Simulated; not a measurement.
Isolated molecules relaxed with PBE0-D4/def2-TZVP; ΔE leaves out vibrations. CCSD(T)/CBS adds triple-zeta CCSD(T) − MP2 to the extrapolated MP2 energy (def2 sets, frozen cores). DFT in def2-TZVPP. B3LYP here is the variant with VWN-RPA as its local correlation; programs differ in this. def2 core potentials past Kr. For Sb, Sn outer-core shells are correlated without core-valence functions, which leaves a few kJ/mol of doubt a bond. One conformer a species, not always the lowest.

Consider the redistribution: `N[CH2][SnH2][NH2]` + `[CH3][SbH][NH2]` → `[NH2][SnH2][NH2]` + `[CH3][SbH][CH2]N`.

| level | ΔE (kcal/mol) |
| --- | --- |
| r2SCAN-D4 | -4.7 |
| r2SCAN | -4.6 |
| PBE0 | -3.8 |
| B3LYP | -3.6 |
| MP2/def2-TZVPP | -4.4 |
| CCSD/def2-TZVPP | -3.6 |
| HF/def2-QZVPP | -2.5 |
| HF/CBS(def2) | -2.5 |

Question: What does CCSD(T)/CBS give? (An estimate is asked.)

Answer: the program gave: -4.0 kcal/mol. The listed levels differ from it by -0.7, -0.6, 0.2, 0.4, -0.4, 0.4, 1.5, 1.5 kcal/mol.

Largest T1 diagnostic among the species: 0.012.

In def2-TZVPP, CCSD(T) changes the Hartree–Fock value by −1.3 kcal/mol (the triples alone add −0.4 kcal/mol) and MP2 changes it by −1.7 kcal/mol.

CCSD(T)/CBS has its own doubt, a few kJ/mol and more with outer-core shells, so smaller differences from it don't rank the levels.

Wall times of runs on species here (9 to 12 atoms): PBE0-D4/def2-TZVPP single point (4 runs), 0.6 to 3.3 s each; MP2/def2-QZVPP single point (4 runs), 3.2 to 29 s each; PBE0-D4/def2-TZVP relaxation (4 runs), 6.5 to 39 s each; CCSD(T)/def2-TZVPP single point (4 runs), 16 s to 4.7 min each. They ran on 2 to 4 threads of various AMD EPYC and Arm Neoverse processors. The hosts were shared, so the times are rough. The program was a development build.
